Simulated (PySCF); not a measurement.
Compound: C2H8ClGaO.
Numbering: `[CH3:1][O+:2]([CH3:3])[GaH2-:4][Cl:5]` (hydrogens: H6, H7, H8 on C1; H9, H10, H11 on C3; H12, H13 on Ga4)

Method used: PBE0-D3(BJ)/def2-SVP geometry optimisation, gas phase (PySCF).

Problem. What internal coordinates does the optimisation give?

Solution. 
```json
{"bond": "C1–O2, O2–C3", "length (bohr)": "2.686"}
{"bond": "O2–Ga4", "length (bohr)": "3.982"}
{"bond": "Ga4–Cl5", "length (bohr)": "4.172"}
{"bond": "C1–H6 and 5 like bonds", "length (bohr)": "2.078"}
{"bond": "Ga4–H12, Ga4–H13", "length (bohr)": "2.958"}
```

Bonds in one row agree within 0.02 bohr and their mean is given. A selection of angles:
```json
{"angle": "O2–C1–H6", "degrees": "109.5"}
{"angle": "O2–C1–H8", "degrees": "107.3"}
{"angle": "H6–C1–H7", "degrees": "110.4"}
{"angle": "C1–O2–C3", "degrees": "113.4"}
{"angle": "C1–O2–Ga4", "degrees": "114.2"}
{"angle": "H9–C3–H11", "degrees": "110.6"}
{"angle": "O2–Ga4–Cl5", "degrees": "93.4"}
{"angle": "O2–Ga4–H12", "degrees": "99.2"}
{"angle": "Cl5–Ga4–H12", "degrees": "113.3"}
{"angle": "H12–Ga4–H13", "degrees": "128.5"}
```

Torsions: C1–O2–Ga4–Cl5 70° (synclinal). The mirror-image conformer, all signs reversed, is as good.

Of the pairs four or more bonds apart, H6···H9 is among the closest relative to their van der Waals radii: 2.37 Å, 99 % of the sum of Bondi's values. Ga4 (gallium bonded to Cl, O and 2 H) has angles from 93.4° to 128.5°. O2 (oxygen bonded to 2 C and Ga) is pyramidal (angles 114.4°, 114.2° and 113.4°, sum 342.0°, 0.40 Å off the plane of its three neighbours).

Point group: near Cs, missed by 0.16 Å at most; the miss may be what the optimiser left on a soft mode. Not checked by PBE0-D3(BJ)/def2-SVP frequencies. The numbers are those of one conformer.

The PBE0-D3(BJ)/def2-SVP geometry optimisation behind this (13 atoms in its input) took 2 min on one thread of Arm Neoverse V2, with a peak memory of 0.52 GiB. The host was shared with other jobs, which can slow a run.
